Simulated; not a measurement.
A nudged elastic band was laid between two geometries of BF2H2N + H2 (8 atoms, charge 0, multiplicity 1).

Level of theory: RKS PBE0-D4/def2-SVP.

- movable images: 5
- climbing image: yes
- spring: 5.0 eV/Å²
- optimiser: quadratic models (default)
- start path: through a guess of the saddle point
- force threshold: 0.03 eV/Å
- iteration limit: 60
- end points: relaxed

Image 0:

```xyz
8
Properties=species:S:1:pos:R:3
B 0.085 -0.675 0.234
N 0.035 -0.272 1.570
H -0.829 -0.230 2.090
H 0.863 -0.018 2.090
F 1.238 -0.732 -0.423
F -1.018 -1.015 -0.422
H -0.406 3.124 1.032
H -0.307 2.372 1.100
```

Image 6:

```xyz
8
Properties=species:S:1:pos:R:3
B 0.064 0.351 0.061
N -0.133 0.343 1.725
H -0.378 -0.603 2.027
H 0.729 0.621 2.195
F 1.062 -0.577 -0.133
F -1.166 -0.066 -0.394
H 0.362 1.508 -0.217
H -0.881 0.978 2.006
```

(1) What changes between the two ends?

(2) Give the energies along the band, and the barrier.

(3) What is the geometry of the highest image?

Answers

(1) Bonds broken: H7–H8. Bonds formed: B1–H7, N2–H8. BF2H2N + H2 becomes BF2H4N.

(2) The run converged. The highest image is number 3 of 0 to 6, 38.4 kcal/mol above the first end and 37.4 kcal/mol above the last; the last end lies 1.0 kcal/mol above the first. Neighbouring images differ by up to 1.5 eV, so the band resolves the path poorly. A vibrational analysis at the climbing image gives one clearly imaginary mode, 1412i cm⁻¹: a first-order saddle point. The orbitals stay closed-shell, which can raise the energy where a bond breaks towards radicals; this wasn't checked here.

| image | path coordinate (Å) | energy (kcal/mol) | H7–H8 (Å) | B1–H7 (Å) | N2–H8 (Å) |
| --- | --- | --- | --- | --- | --- |
| 0 | 0.00 | 0.0 | 0.76 | 3.91 | 2.71 |
| 1 | 0.98 | 0.3 | 0.76 | 3.29 | 2.71 |
| 2 | 1.95 | 3.7 | 0.76 | 2.34 | 2.30 |
| 3 | 2.93 | 38.4 | 1.03 | 1.44 | 1.35 |
| 4 | 3.68 | 6.7 | 1.89 | 1.24 | 1.02 |
| 5 | 4.44 | 1.5 | 2.45 | 1.23 | 1.02 |
| 6 | 5.19 | 1.0 | 2.60 | 1.23 | 1.02 |

(3) 
```xyz
8
Properties=species:S:1:pos:R:3
B -0.020 0.149 0.266
N -0.035 0.224 1.813
H -0.835 -0.191 2.282
H 0.844 0.034 2.286
F 1.181 -0.153 -0.265
F -1.117 -0.424 -0.269
H -0.187 1.566 0.075
H -0.171 1.351 1.083
```

Time of the run: 2.7 min on 1 thread of Arm Neoverse V2 (shared host), peak memory 0.14 GiB.
